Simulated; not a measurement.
Program: an electronic-structure code. Geometries: PBE0-D4/def2-TZVP. ΔE: electronic, gas phase. CCSD(T)/CBS adds triple-zeta CCSD(T) − MP2 to the extrapolated MP2 energy (def2 sets, frozen cores). This one scheme is used for every species. DFT in def2-TZVPP. B3LYP here is the variant with VWN-RPA as its local correlation; programs differ in this.

Reaction (formal exchange of groups at a C–Si bond): `C[Si](F)(Cl)C#N` + `FC(F)F` → `N#CC(F)(F)F` + `C[SiH](F)Cl`

`C[Si](F)(Cl)C#N`:

```xyz
9

C     0.343    1.221   -0.093
Si   -0.183   -0.430    0.502
F     0.794   -0.978    1.620
Cl   -2.070   -0.428    1.240
C    -0.138   -1.668   -0.866
N    -0.102   -2.400   -1.754
H     1.363    1.173   -0.484
H    -0.320    1.566   -0.889
H     0.313    1.946    0.724
```

`FC(F)F`:

Z-matrix (Å, degrees):
```
C
F 1 1.331
F 1 1.331 2 108.5
F 1 1.331 2 108.5 3 -117.7
H 1 1.093 2 110.4 3 121.1
```

`N#CC(F)(F)F`:

Cartesian coordinates in Å:
```
N 0.622 -2.064 0.254
C 0.294 -0.975 0.120
C -0.131 0.434 -0.053
F 0.183 1.141 1.024
F -1.443 0.496 -0.238
F 0.475 0.968 -1.106
```

`C[SiH](F)Cl`:

```xyz
8

C     0.203    0.567    0.813
Si   -0.117   -0.378   -0.737
F     1.215   -1.130   -1.185
Cl   -1.551   -1.801   -0.415
H     0.985    1.312    0.647
H    -0.703    1.081    1.140
H     0.526   -0.105    1.612
H    -0.558    0.455   -1.875
```

```
             level  ΔE (kcal/mol)  difference from CCSD(T)/CBS
       LDA (SPW92)           20.6                         -4.9
           BLYP-D4           24.1                         -1.4
        r2SCANh-D4           24.2                         -1.3
           ωB97M-V           24.4                         -1.1
          PBE-QIDH           24.8                         -0.7
              PBE0           23.4                         -2.1
             B3LYP           24.0                         -1.5
           r2SCANh           24.0                         -1.5
             BHLYP           25.1                         -0.4
      MP2/def2-SVP           21.9                         -3.6
     HF/def2-TZVPP           26.1                          0.6
CCSD(T)/def2-TZVPP           24.9                         -0.6
     HF/def2-QZVPP           26.2                          0.7
      HF/CBS(def2)           26.2                          0.7
     MP2/CBS(def2)           26.4                          0.9
    CCSD/CBS(def2)           25.6                          0.1
       CCSD(T)/CBS           25.5                            0
```

Largest T1 diagnostic among the species: 0.013.

The D4 term adds +0.8 kcal/mol with B3LYP and +0.5 kcal/mol with PBE0; it sums over pairs of atoms, weighted by their polarisabilities, and B3LYP, whose exchange is more repulsive, gets the larger term. From r2SCAN to r2SCAN0 (25 % exact exchange), in def2-TZVPP and without D4, ΔE moves by +0.8 kcal/mol. Leaving LDA and LC-ωPBE aside and taking each functional with its dispersion term where it has one, the values, not all of them listed here, spread over 3.2 kcal/mol, from PBE-D4 to BHLYP-D4. LDA lies −1.6 kcal/mol from PBE without D4.

CCSD(T)/CBS has its own doubt, a few kJ/mol and more with outer-core shells, so smaller differences from it don't rank the levels.

Wall times of runs on species here (5 to 9 atoms): BLYP-D4/def2-TZVPP single point (4 runs), 0.6 to 3.1 s each on 2 to 4 threads; PBE0-D4/def2-TZVPP single point (4 runs), 0.65 to 5.5 s each on 2 to 4 threads; CCSD(T)/def2-SVP single point (4 runs), 0.5 to 9 s each on 2 to 4 threads; wB97M-V/def2-TZVPP single point (4 runs), 2.4 to 16 s each on 2 to 4 threads; PBE0-D4/def2-TZVP relaxation (4 runs), 3.8 to 25 s each on 2 to 4 threads, plus one NVIDIA H100 GPU for one of the runs; PBE0-D4/def2-TZVP vibrational analysis (4 runs), 11 s to 1.8 min each on 2 to 4 threads, plus one NVIDIA H100 GPU for one of the runs. They ran on AMD EPYC 7R13 or Arm Neoverse V2 (where recorded). Some hosts and some GPUs were shared, so the times are rough. The program was a development build.
